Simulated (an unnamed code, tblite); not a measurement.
Forces on the cluster B₈C₂ at its PBE0-D4/def2-SVP geometry. The state is a singlet with charge 0.

The xTB rows come from tblite. The restricted singlet is unstable towards broken spin symmetry in Hartree–Fock (as tested in another run); at PBE-D4/def2-TZVP this wasn't settled. Another isomer (singlet) lies 3.00 eV lower at PBE0-D4/def2-TZVP; other spin states weren't run for this one.

GFN1-xTB (tblite), largest force 2.72 eV/Å:

```xyz
10
positions Å, forces eV/Å
B     0.486   -1.341    0.013   -0.037   -0.307   -0.862
B    -0.449    1.575    0.700   -0.292    0.063   -1.584
B    -0.723    0.879   -2.382   -0.478    1.140   -0.393
B     1.012   -2.263    1.145    0.288   -1.265   -0.982
B    -0.583    1.198   -0.888    0.116   -0.318    0.010
B    -0.032   -0.559   -1.362    0.650   -1.005    1.688
B     0.211    0.357    1.986    0.618   -1.365    0.735
B    -0.317   -0.493   -2.889   -0.002    0.315    0.646
C    -0.249    1.667    2.066   -0.120    0.271   -0.129
C     0.643   -1.020    1.611   -0.743    2.470    0.870
```

GFN2-xTB (tblite), largest force 2.32 eV/Å:

```
B 0.107 -0.498 -0.425
B -0.433 0.125 -2.277
B 0.212 -0.437 0.333
B 0.004 -0.521 -1.074
B 0.024 -0.024 0.089
B 0.277 -0.481 0.609
B 0.571 -1.255 0.692
B -0.162 0.926 0.993
C -0.014 0.305 0.562
C -0.586 1.859 0.497
```

PBE-D4/def2-TZVP (unnamed code), largest force 0.59 eV/Å:

```
B -0.111 0.151 -0.333
B -0.023 -0.198 -0.555
B 0.049 -0.115 0.048
B -0.006 -0.042 -0.120
B 0.001 0.151 0.328
B 0.098 -0.181 0.191
B 0.083 -0.280 -0.102
B -0.014 0.075 0.074
C -0.024 0.171 0.221
C -0.054 0.268 0.248
```

Wall-clock times with 10 atoms in the input: PBE-D4/def2-TZVP single point in the unnamed code, 4.9 s on 4 threads, on Arm Neoverse V1. The hosts were shared, and the unnamed code was a development build.
